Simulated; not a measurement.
Computed with an electronic-structure code on PBE0-D4/def2-TZVP structures; ΔE is electronic, products minus reactants. CBS: MP2 limit from def2 TZ/QZ plus the TZ coupled-cluster correction, frozen cores. This one scheme is used for every species. DFT in def2-TZVPP. Each species was taken in one conformer, which may not be the lowest.

Reaction (formal hydrolysis of a C–C bond): `C#CCCCCCCC` + H₂O → `CCCCO` + `C#CCCC`

| species | PBE0 energy (Eh) |
| --- | --- |
| `C#CCCCCCCC` | -352.21860 |
| H₂O | -76.38081 |
| `CCCCO` | -233.48153 |
| `C#CCCC` | -195.10577 |

Task: Work out ΔE.

Result: ΔE = (-233.48153) + (-195.10577) − (-352.21860) − (-76.38081) = 0.01211 Eh = +7.6 kcal/mol. CCSD(T)/CBS gives +11.4 kcal/mol.

Largest T1 diagnostic among the species: 0.010.

From BLYP to BHLYP (50 % exact exchange), in def2-TZVPP and without D4, ΔE moves by +2.0 kcal/mol. The D4 term adds +3.1 kcal/mol with B3LYP and +1.9 kcal/mol with PBE0; it sums over pairs of atoms, weighted by their polarisabilities, and B3LYP, whose exchange is more repulsive, gets the larger term.

B3LYP here is the variant with VWN-RPA as its local correlation; programs differ in this.

Wall-clock times of runs on species here: PBE0-D4/def2-TZVP vibrational analysis (3 runs), 0.8 s to 3.7 min each. They ran on 2 to 4 threads of Arm Neoverse V1 (where recorded). Some shared hosts; development build.
